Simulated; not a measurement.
Neutral tennessine, 117 electrons, occupied as [Rn] 5f14 6d10 7s1 7p5 6f1 (a chosen configuration; the ground configuration is not known). Method: Dirac Kohn-Sham, RPBE, spin-unpolarised, spherical densities, finite nucleus; open shells fill j = l - 1/2 first; Fermi nuclear charge, rms radius 6.13 fm (estimated from 0.836 A^(1/3) + 0.57 fm); computed with a radial shooting solver on a logarithmic mesh with Libxc functionals.

Radial electron density D(r) = 4 pi r^2 rho(r):

```
   r/bohr * D(r) (the largest magnitude, 243, reaches the edge; | marks zero)
  0.00275 |                                            *
 0.003973 |                                                 *
 0.005787 |                                                  *
 0.008361 |                                             *
  0.01208 |                                         *
  0.01759 |                                             *
  0.02542 |                                                    *
  0.03702 |                                                 *
  0.05349 |                                             *
  0.07729 |                                                      *
   0.1126 |                                             *
   0.1626 |                                        *
    0.235 |                                      *
   0.3422 |                   *
   0.4945 |                  *
   0.7202 |          *
    1.041 |     *
    1.503 |  *
     2.19 |*
    3.164 *
    4.608 *
    6.658 *
    9.619 *
    14.01 *
    20.24 *
    29.25 *
```

D(r) has 6 maxima, at r = 0.00485, 0.0282, 0.0831, 0.195, 0.449, 15.9 bohr, and minima at 0.0126, 0.0498, 0.143, 0.380, 7.57 bohr, inside which lie 2.34, 10.40, 30.26, 63.60, 116.03 electrons.

The calculation behind this took 0.39 s (wall time) on one thread (processor not recorded).
